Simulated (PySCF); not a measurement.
**Nuclear quadrupole coupling in `C=Nc1ccc(C#N)cc1`**

Species: C8H6N2.
Cartesian coordinates in Å at the GFN2-xTB level; atoms count from 1:
```
atom  x, y, z in Å
C1    -3.160    0.033   -0.136
N2    -2.148    0.288   -0.830
C3    -0.844    0.162   -0.407
C4    -0.354   -1.039    0.116
C5     0.980   -1.165    0.436
C6     1.847   -0.087    0.253
C7     3.210   -0.212    0.596
N8     4.317   -0.315    0.880
C9     1.362    1.115   -0.273
C10    0.034    1.231   -0.612
H11   -3.134   -0.250    0.920
H12   -4.132    0.119   -0.601
H13   -1.029   -1.873    0.245
H14    1.360   -2.093    0.838
H15    2.039    1.944   -0.418
H16   -0.354    2.152   -1.019
```

Field gradients from the PBE0/pcSseg-1 density (PySCF, non-relativistic), principal values in atomic units, ordered |Vxx| ≤ |Vyy| ≤ |Vzz|:

```
atom     Vxx     Vyy      Vzz
  N2  0.3400  0.7624  -1.1025
  N8  0.4164  0.5416  -0.9580
```

Task: Find the asymmetry η = (Vxx − Vyy)/Vzz and the couplings χ = eQV/h (234.96 MHz × Q in barn × V in au), with Q(14N) = 0.02044 b.

Result: 
```
atom       environment  nucleus     η  χzz (MHz)  χxx (MHz)  χyy (MHz)
  N2    imine nitrogen      14N  0.38      -5.29       1.63       3.66
  N8  nitrile nitrogen      14N  0.13     -4.601      2.000      2.601
```

Task: What is Vzz at N2 in SI units (1 au = 9.71736 × 10²¹ V/m²)?

Result: -1.1025 au = -10.713 × 10²¹ V/m².

Task: And the gradient at the other heavy atoms, for which no coupling is worked out here?

Result: 
| atom | environment | Vzz (au) | η |
| --- | --- | --- | --- |
| C1 | imine carbon | 0.421 | 0.23 |
| C3 | aromatic carbon bearing nitrogen | 0.304 | 0.89 |
| C4 | aromatic CH carbon | 0.265 | 0.23 |
| C5 | aromatic CH carbon | 0.341 | 0.17 |
| C6 | substituted aromatic carbon | -0.203 | 0.41 |
| C7 | nitrile carbon | -0.390 | 0.01 |
| C9 | aromatic CH carbon | 0.342 | 0.20 |
| C10 | aromatic CH carbon | 0.288 | 0.20 |

Were the hydrogens deuterons (Q(2H) = 0.00286 b), χzz would run from 198 kHz (H11) to 219 kHz (H16 and H13).

One conformer (not necessarily the lowest) at the GFN2-xTB geometry, without solvent, vibrations or thermal averaging. GFN2-xTB bond lengths can be off by several hundredths of an ångström, more for odd bonds, and the gradients follow them. With a basis this small, the couplings can be 20 % off.

These values come from a run that also computed NMR shieldings. The run took 34 s wall (grids of density and orbitals included) on an Arm Neoverse V2 with one thread, no GPU, on a shared host, and the process peaked at 0.87 GiB of memory.
